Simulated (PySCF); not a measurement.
Cost against size for one kind of job: PBE0-D3(BJ)/def2-SVP geometry optimisation, gas phase (PySCF); work: geometry optimisation from a GFN2-xTB start shaken at random. Hardware: one thread of an Arm Neoverse N1, shared host. Times come from a shared host and carry two figures at best. Peak memory is the resident size of the whole Python process, interpreter and libraries included.

| species (SMILES) | atoms | electrons | basis functions | SCF cycles | gradient evaluations | wall time | peak memory |
| --- | --- | --- | --- | --- | --- | --- | --- |
| [BH3-][PH3+] | 8 | 26 | 62 | 32 | 6 | 8.0 s | 0.27 GiB |
| CCO | 9 | 26 | 72 | 49 | 8 | 16 s | 0.32 GiB |
| [F][GeH2][B](Cl)Cl | 7 | 82 | 106 | 120 | 17 | ? | ? |
| O=CNC1=C[SiH2]C=C1 | 15 | 66 | 151 | 87 | 11 | 3.2 min | 0.60 GiB |
| C=COC(=O)CCOC | 19 | 70 | 176 | 59 | 8 | 3.0 min | 0.75 GiB |
| C#Cc1nccn1[SiH2]OC | 18 | 80 | 184 | 69 | 9 | 4.5 min | 0.78 GiB |
| [SiH3]SB1CCCCC1 | 21 | 78 | 185 | 56 | 9 | 4.3 min | 0.94 GiB |

Problem. Estimate the withheld figures.

Solution. `[F][GeH2][B](Cl)Cl`: 2.2 min, 0.45 GiB.

Problem. With all rows, how does the wall time grow with the number of basis functions N?

Solution. A straight line through log(time) against log(N) has slope 3.0 between N = 62 and 185, and the rows scatter about it by a factor of about 1.6 (standard error of the fit). This is a fit to these rows, whose iteration counts differ, not the method's formal scaling.
